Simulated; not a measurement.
Born–Oppenheimer molecular dynamics of C$_{2}$H$_{4}$BN (8 atoms, charge 0, multiplicity 1). It starts at the highest image of a converged band. Of that band: Neighbouring images differ by up to 1.5 eV, so the band resolves the path poorly. A vibrational analysis at the climbing image gives one clearly imaginary mode, 1241i cm⁻¹: a first-order saddle point.

The calculation used RKS PBE0/STO-3G.

| Property | Result |
| --- | --- |
| ensemble | NVE (velocity Verlet) |
| time step | 0.5 fs |
| steps asked | 200 |
| starting velocities drawn for | 300 K |
| seed | 6570 |

Frames 1 fs apart, positions in Å, forces in eV/Å.

Velocities at 5.0 fs (Å/ps):

```
B -2.23 -7.95 -0.03
N 2.75 2.52 0.81
C -2.29 -3.73 0.86
C 0.33 3.37 -3.59
H -7.42 13.92 -3.60
H 31.76 27.56 -11.75
H -7.27 8.35 34.09
H -8.10 4.70 2.78
```

```xyz
8
Properties=species:S:1:pos:R:3:forces:R:3 time_fs=5.0 energy_less_start_eV=-0.028 T=337
B -0.538 0.869 -0.917 -0.96 -1.22 -0.70
N -0.505 -0.444 -0.636 -0.80 1.73 -1.26
C 0.101 -1.069 0.362 1.24 -1.33 1.69
C 0.656 -1.712 1.229 -0.30 0.11 -0.01
H -1.078 1.506 -1.721 0.18 0.13 -0.07
H -0.224 1.811 0.114 0.77 -0.24 0.01
H 0.525 1.505 -0.331 -0.14 0.74 0.55
H 1.079 -2.279 2.044 0.01 0.08 -0.20
8
Properties=species:S:1:pos:R:3:forces:R:3 time_fs=6.0 energy_less_start_eV=-0.102 T=432
B -0.541 0.861 -0.918 -1.57 -1.38 -1.57
N -0.502 -0.441 -0.636 -0.75 1.78 -1.16
C 0.099 -1.073 0.363 0.97 -1.04 1.20
C 0.657 -1.708 1.226 -0.04 -0.24 0.48
H -1.084 1.520 -1.724 0.45 -0.11 0.34
H -0.188 1.837 0.102 0.71 0.05 0.34
H 0.517 1.517 -0.294 0.19 0.84 0.59
H 1.071 -2.274 2.046 0.03 0.09 -0.22
8
Properties=species:S:1:pos:R:3:forces:R:3 time_fs=7.0 energy_less_start_eV=-0.196 T=553
B -0.545 0.851 -0.919 -2.08 -1.52 -2.31
N -0.500 -0.436 -0.636 -0.58 1.65 -0.89
C 0.098 -1.078 0.366 0.52 -0.59 0.44
C 0.657 -1.705 1.222 0.27 -0.61 1.01
H -1.086 1.534 -1.724 0.63 -0.24 0.62
H -0.146 1.865 0.095 0.33 0.54 0.80
H 0.512 1.537 -0.252 0.83 0.74 0.48
H 1.064 -2.268 2.046 0.08 0.04 -0.16
8
Properties=species:S:1:pos:R:3:forces:R:3 time_fs=8.0 energy_less_start_eV=-0.308 T=698
B -0.551 0.840 -0.923 -2.35 -1.44 -2.78
N -0.499 -0.431 -0.637 -0.32 1.25 -0.43
C 0.097 -1.083 0.369 -0.02 -0.08 -0.45
C 0.657 -1.702 1.220 0.56 -0.96 1.49
H -1.082 1.545 -1.719 0.66 -0.24 0.70
H -0.101 1.897 0.094 -0.36 1.15 1.27
H 0.514 1.564 -0.205 1.67 0.36 0.21
H 1.057 -2.262 2.044 0.17 -0.05 -0.02
8
Properties=species:S:1:pos:R:3:forces:R:3 time_fs=9.0 energy_less_start_eV=-0.468 T=904
B -0.559 0.828 -0.930 -2.33 -0.99 -2.89
N -0.497 -0.424 -0.638 0.00 0.55 0.15
C 0.097 -1.089 0.371 -0.54 0.38 -1.27
C 0.658 -1.701 1.219 0.76 -1.19 1.80
H -1.072 1.553 -1.707 0.56 -0.10 0.58
H -0.059 1.941 0.106 -0.75 1.48 1.39
H 0.532 1.594 -0.156 2.02 0.04 0.08
H 1.051 -2.256 2.042 0.27 -0.17 0.16
8
Properties=species:S:1:pos:R:3:forces:R:3 time_fs=10.0 energy_less_start_eV=-0.694 T=1195
B -0.570 0.814 -0.939 -2.07 -0.27 -2.72
N -0.496 -0.418 -0.640 0.32 -0.35 0.77
C 0.096 -1.094 0.373 -0.88 0.64 -1.82
C 0.660 -1.700 1.219 0.83 -1.25 1.89
H -1.056 1.561 -1.690 0.34 0.17 0.29
H -0.024 1.998 0.130 -0.18 1.08 0.99
H 0.569 1.625 -0.106 1.29 0.24 0.30
H 1.049 -2.252 2.042 0.35 -0.26 0.30
8
Properties=species:S:1:pos:R:3:forces:R:3 time_fs=11.0 energy_less_start_eV=-0.909 T=1471
B -0.582 0.801 -0.950 -1.75 0.48 -2.45
N -0.494 -0.411 -0.640 0.61 -1.26 1.33
C 0.094 -1.099 0.373 -0.96 0.62 -1.95
C 0.662 -1.700 1.221 0.72 -1.15 1.72
H -1.038 1.571 -1.669 0.08 0.52 -0.08
H 0.010 2.065 0.164 0.86 0.26 0.44
H 0.618 1.659 -0.053 0.05 0.82 0.63
H 1.049 -2.250 2.044 0.38 -0.29 0.35
8
Properties=species:S:1:pos:R:3:forces:R:3 time_fs=12.0 energy_less_start_eV=-1.085 T=1700
B -0.595 0.788 -0.963 -1.51 1.10 -2.26
N -0.492 -0.406 -0.640 0.83 -1.99 1.76
C 0.091 -1.103 0.371 -0.75 0.32 -1.62
C 0.665 -1.700 1.224 0.47 -0.90 1.35
H -1.018 1.585 -1.650 -0.12 0.84 -0.38
H 0.051 2.135 0.203 1.52 -0.38 0.11
H 0.668 1.700 0.006 -0.78 1.24 0.76
H 1.053 -2.251 2.050 0.34 -0.23 0.28
8
Properties=species:S:1:pos:R:3:forces:R:3 time_fs=13.0 energy_less_start_eV=-1.280 T=1951
B -0.610 0.776 -0.979 -1.41 1.58 -2.22
N -0.490 -0.402 -0.639 0.96 -2.36 1.98
C 0.088 -1.108 0.368 -0.32 -0.21 -0.93
C 0.668 -1.702 1.228 0.12 -0.56 0.84
H -0.999 1.608 -1.634 -0.21 0.97 -0.48
H 0.107 2.202 0.242 1.40 -0.47 0.07
H 0.711 1.753 0.072 -0.79 1.15 0.64
H 1.060 -2.254 2.058 0.24 -0.10 0.10
8
Properties=species:S:1:pos:R:3:forces:R:3 time_fs=14.0 energy_less_start_eV=-1.485 T=2213
B -0.626 0.765 -0.997 -1.39 1.94 -2.28
N -0.487 -0.399 -0.636 0.97 -2.29 1.96
C 0.085 -1.112 0.365 0.24 -0.82 -0.05
C 0.671 -1.704 1.233 -0.27 -0.20 0.28
H -0.983 1.639 -1.622 -0.16 0.79 -0.36
H 0.176 2.265 0.282 0.43 0.13 0.25
H 0.746 1.817 0.144 0.06 0.40 0.32
H 1.070 -2.258 2.067 0.12 0.05 -0.13
8
Properties=species:S:1:pos:R:3:forces:R:3 time_fs=15.0 energy_less_start_eV=-1.627 T=2397
B -0.643 0.756 -1.016 -1.35 2.10 -2.27
N -0.483 -0.398 -0.632 0.83 -1.77 1.68
C 0.082 -1.117 0.361 0.80 -1.37 0.84
C 0.674 -1.706 1.238 -0.62 0.13 -0.26
H -0.968 1.678 -1.614 -0.04 0.34 -0.11
H 0.249 2.329 0.325 -0.89 1.11 0.44
H 0.783 1.884 0.219 1.27 -0.71 0.00
H 1.081 -2.262 2.075 0.00 0.17 -0.31
8
Properties=species:S:1:pos:R:3:forces:R:3 time_fs=16.0 energy_less_start_eV=-1.745 T=2550
B -0.662 0.749 -1.038 -1.17 1.94 -2.05
N -0.478 -0.398 -0.626 0.57 -0.86 1.17
C 0.079 -1.123 0.358 1.25 -1.76 1.55
C 0.676 -1.709 1.243 -0.90 0.38 -0.70
H -0.953 1.720 -1.607 0.05 -0.22 0.12
H 0.314 2.403 0.372 -1.20 1.34 0.36
H 0.831 1.945 0.295 1.48 -1.06 -0.04
H 1.092 -2.264 2.080 -0.07 0.23 -0.41
```

Of the whole run (100 fs, mean temperature of the second half 2515 K): The conserved energy stayed within 0.26 meV per atom of its start (net change 0.017 meV per atom), so the integration is sound. The system heated up, since it started high on the potential surface and ran downhill. A run of 0.1 ps of so small a system gives no equilibrium averages. The orbitals stay closed-shell, which can raise the energy where a bond breaks towards radicals; this wasn't checked here. Limits of this set-up: minimal basis.

Run time: 92 s on 1 thread of Intel(R) Xeon(R) 6975P-C (Granite Rapids), with other jobs on the host, peak memory 0.1 GiB.
